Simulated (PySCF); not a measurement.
All values below come from PBE-D3(BJ)/def2-TZVP // B3LYP-D3(BJ)/def2-SVP run with PySCF. Gas-phase values, no solvent. One relaxed conformer stands for a flexible species; it need not be the lowest. Excitations are Tamm–Dancoff values on a coarser integration grid. The basis has no diffuse functions, so Rydberg states are missing or too high.

Reference species (SMILES): `C[O][Ge]([F])([F])[O]C` (C–O–Ge–F torsion 170°, F–Ge–O–C torsion 67°) (neutral, multiplicity 1).

```json
{
  "T1 excitation (TDA)": "5.20 eV",
  "LUMO": "-1.77 eV"
}
```

Changed species: `C[O][Ge]([F])([F])[F]` (1 of 4 F replaced by OCH3; the reference has 2 of 4 F replaced by OCH3).

Problem. What does the change do to the T1 excitation (TDA) and LUMO?

Solution. the T1 excitation (TDA) falls by 0.09 eV, to 5.11 eV; the LUMO drops by 0.60 eV, to -2.37 eV.
